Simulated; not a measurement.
Gas-phase electronic energies from the program, PBE0-D4/def2-TZVP geometries. CCSD(T)/CBS is the MP2 limit (def2-TZVPP, def2-QZVPP) plus CCSD(T) − MP2 in def2-TZVPP, frozen cores. This one scheme is used for every species. DFT in def2-TZVPP. B3LYP here is the variant with VWN-RPA as its local correlation; programs differ in this. For Br outer-core shells are correlated without core-valence functions, which leaves a few kJ/mol of doubt a bond. Scalar relativity is left out up to krypton. Each species was taken in one conformer, which may not be the lowest.

`BrC1CO1` + `BO` → `BOC1CO1` + HBr  (substitution at a C–Br bond)

(1) Is it downhill or uphill in electronic energy at CCSD(T)/CBS, and by how much? (Best estimate.)

(2) What do these levels give: r2SCAN-D4, PBE0-D4, B3LYP-D4, r2SCANh-D4, B2PLYP, PBE, revPBE, r2SCAN, B3LYP, LC-ωPBE, CCSD(T)/def2-TZVPP, MP2/CBS(def2)? (Best estimate.)

Largest T1 diagnostic among the species: 0.014.

## Answers

(1) The program gave: Uphill: ΔE = +11.3 kJ/mol.

(2) Computed: r2SCAN-D4 10.8, PBE0-D4 10.7, B3LYP-D4 10.0, r2SCANh-D4 9.7, B2PLYP 12.1, PBE 15.9, revPBE 19.7, r2SCAN 11.2, B3LYP 10.7, LC-ωPBE 5.7, CCSD(T)/def2-TZVPP 9.4, MP2/CBS(def2) 19.2 kJ/mol.

From BLYP to BHLYP (50 % exact exchange), in def2-TZVPP and without D4, ΔE moves by −10.9 kJ/mol. At CCSD(T), def2-SVP lies −18.8 kJ/mol from the extrapolated value and def2-TZVPP −2.0 kJ/mol.

Wall-clock times of runs on species here (2 to 10 atoms): PBE0-D4/def2-TZVPP single point (4 runs), 0.5 to 3.4 s each; CCSD(T)/def2-SVP single point (4 runs), 0.3 to 6 s each; CCSD(T)/def2-QZVPP single point (2 runs), 6.5 to 37 s each; PBE0-D4/def2-TZVP vibrational analysis (4 runs), 3.5 s to 2.9 min each. They ran on 2 threads of various AMD EPYC and Arm Neoverse processors (where recorded). Some hosts were shared, and the program was a development build.
